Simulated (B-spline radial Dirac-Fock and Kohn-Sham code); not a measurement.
Dipole and non-dipole photoemission parameters of Am 4d3/2

System: neutral americium, configuration [Rn] 5f7 7s2; threshold 880.0 eV (tabulated edge). The computed values come from an atomic code on a B-spline grid: Dirac-Hartree-Slater photoionisation with a Latter tail; cross sections with all multipoles, angular parameters from the dipole term and its interference with E2.

For linearly polarised light dσ/dΩ = σ/(4π) [1 + β P₂(cos θ) + (δ + γ cos²θ) sin θ cos φ], with θ from the polarisation vector and φ the angle between the beam and the projection of the electron momentum on the plane normal to the polarisation.

| hν (eV) | σ (kb) | β | γ | δ |
| --- | --- | --- | --- | --- |
| 960 | 209 | -0.250 | 0.048 | -0.059 |
| 1253.6 | 188 | 0.076 | 0.077 | 0.178 |
| 1320 | 180 | 0.193 | 0.134 | 0.149 |
| 1410 | 170 | 0.331 | 0.179 | 0.114 |
| 1760 | 131 | 0.700 | 0.155 | 0.037 |
| 2180 | 94.9 | 0.948 | 0.037 | 0.011 |
| 3110 | 49.7 | 1.210 | -0.068 | 0.018 |
| 3950 | ? | ? | ? | ? |
| 3970 | 29.7 | 1.319 | -0.012 | 0.035 |
| 4440 | 23.0 | 1.353 | 0.051 | 0.043 |
| 5414.7 | 14.3 | 1.395 | 0.214 | 0.060 |
| 6000 | 11.1 | 1.409 | 0.320 | 0.068 |
| 6290 | 9.83 | 1.413 | 0.375 | 0.072 |
| 8047.8 | 5.12 | 1.421 | 0.704 | 0.094 |
| 10500 | 2.42 | 1.400 | 1.125 | 0.121 |
| 11700 | 1.77 | 1.384 | 1.311 | 0.133 |
| 12000 | 1.64 | 1.380 | 1.356 | 0.136 |

Task: Give the values at 3950 eV.

Result: σ = 30.0 kb, β = 1.317, γ = -0.014, δ = 0.034.
